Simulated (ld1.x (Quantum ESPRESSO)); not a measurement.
**Pb: TM pseudisation with PBE, scalar-relativistic reference atom.**

| Property | Result |
| --- | --- |
| Element | lead |
| Generator | ld1.x (Quantum ESPRESSO) 7.5 |
| Type | norm-conserving Troullier–Martins (Kleinman–Bylander form) |
| Functional | PBE |
| Relativity | scalar-relativistic |
| Frozen core | [Xe] |
| Valence charge | 28 |
| Reference configuration | 4f14 5d10 6s2 6p1.5 (charge +0.5) |
| Partial waves | 6p (bound): rc 2.05 bohr; 5d (bound): rc 1.75 bohr; 4f (bound): rc 0.90 bohr; 6s (bound): rc 1.50 bohr |
| Local potential | the s channel |
| Core correction | a·sin(br)/r model core inside 0.70 bohr |

All-electron outer shells of the reference configuration (PBE, scalar-relativistic, ld1.x):

```
shell  level (eV)  outermost node (bohr)  outermost maximum (bohr)
   5s     -147.81                   0.45                      0.79
   4f     -136.54                      –                      0.35
   5p      -89.48                   0.49                      0.88
   5d      -24.81                   0.52                      1.07
   6s      -15.47                   1.01                      1.95
   6p       -6.53                   1.18                      2.57
```

Q: Does the generator finish with these settings?

A: No. ld1.x (Quantum ESPRESSO) 7.5 stopped with "run_pseudo: Errors in PS-KS equation": the pseudo-atom solver did not find the valence states with the expected number of nodes, which is the usual sign of a ghost state. Before that it printed "Warning: n=4, l=3 expected 0 nodes, found 1".

Time and hardware: the run behind this lasted 0.4 s of wall time on one thread (processor not recorded).
